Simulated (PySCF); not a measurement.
The PySCF input:
```python
from pyscf import gto, scf, dft

mol = gto.Mole()
mol.atom = '''
    Ge    0.016829    0.006877    1.033116
    Br    1.000092   -1.519612   -0.478604
    Br   -1.015479    1.513325   -0.465959
'''
mol.basis = 'def2-qzvp'
mol.charge = 0
mol.spin = 0
mol.verbose = 3
mol.build()

mf = dft.RKS(mol)
mf.xc = 'b3lyp'
mf = mf.density_fit(auxbasis='def2-universal-jkfit')
mf.kernel()
```

Question: Estimate the HOMO-LUMO gap that DF-B3LYP/def2-QZVP run with PySCF returns for this input.

Answer: 4.17 eV

Question: Predict the Mulliken (on the basis functions themselves) charges in atom order from DF-B3LYP/def2-QZVP.

Answer: Ge1 0.53, Br2 -0.27, Br3 -0.27

Question: Estimate the nuclear repulsion energy that DF-B3LYP/def2-QZVP returns for this input.

Answer: 679.7088 Eh

Question: Estimate the total energy that DF-B3LYP/def2-QZVP returns for this input.

Answer: -7225.6643 Eh

Question: What dipole moment does DF-B3LYP/def2-QZVP give?

Answer: 2.01 D

Question: What is the computed HOMO energy (DF-B3LYP/def2-QZVP)?

Answer: -7.66 eV
